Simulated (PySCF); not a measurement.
## A single-point calculation

Tb(CN)3 (singlet in the valence; each metal's 4f electrons, 8 of them, lie in its core potential, out of spins and levels). PySCF 2.14.0, RKS wB97X, Tb lcecp-1-SVP with ECP54, C def2-SVP, N def2-SVP; non-relativistic Hamiltonian with scalar-relativistic core potentials where named; density fitting; no spin-orbit coupling. Purpose: level wB97X.

```python
mol = gto.M(atom='''
Tb    -0.00000     0.00000    -0.00000
C      2.35781     0.00001    -0.00000
N      3.52435     0.00002    -0.00000
C     -1.17892     2.04192     0.00000
N     -1.76219     3.05217     0.00000
C     -1.17889    -2.04193    -0.00000
N     -1.76216    -3.05219    -0.00000''',
    basis={'Tb': 'lcecp-1-SVP', 'C': 'def2-SVP', 'N': 'def2-SVP'},
    ecp={'Tb': 'lcecp-1-SVP'},
    charge=0, spin=0)
mf = dft.RKS(mol, xc='WB97X')
mf.grids.atom_grid = (75, 302)  # f atoms: unpruned, at least (60, 302)
mf = mf.density_fit()  # fitting sets: Tb AutoAux, C def2-universal-JKFIT, N def2-universal-JKFIT
mf.conv_tol = 1e-08; mf.max_cycle = 55
mf.kernel(dm0)  # dm0: converged density of the relaxed state
mf.nuc_grad_method().kernel()
```

Run from Python with OMP_NUM_THREADS=2; the lines above give its settings. Where DIIS fails, smearing, a level shift and second-order steps follow.
It took 8.8 s on 2 threads of Arm Neoverse V1 (shared host), from an already converged density.

**Question.** Where do the frontier levels lie, over both spins?

**Answer.** HOMO -12.38 eV, LUMO -1.65 eV. The 4f levels lie in the core potential and are missing.

**Question.** What are the Mulliken charges and spins?

**Answer.** 
```
atom  charge (e)  spin (e)
 Tb1       1.458     0.000
  C2      -0.438     0.000
  N3      -0.048     0.000
  C4      -0.438     0.000
  N5      -0.048     0.000
  C6      -0.438     0.000
  N7      -0.048     0.000
```
The spin of the 4f electrons in the core isn't counted.

**Question.** What forces act on the atoms (eV/Å)?

**Answer.** 
```
Tb   0.01  0.00  0.00
C    0.53  0.00  0.00
N   -0.35  0.00  0.00
C   -0.27  0.46  0.00
N    0.18 -0.31  0.00
C   -0.27 -0.46  0.00
N    0.18  0.31  0.00
```
Forces carry noise of the integration grid, about 0.01 to 0.03 eV/Å.

The geometry was relaxed with PBE0 (Tb lcecp-1-SVP with ECP54, C def2-SVP, N def2-SVP).

An lcecp potential fixes the number of 4f electrons, so in runs with it no electron can move into or out of that shell.
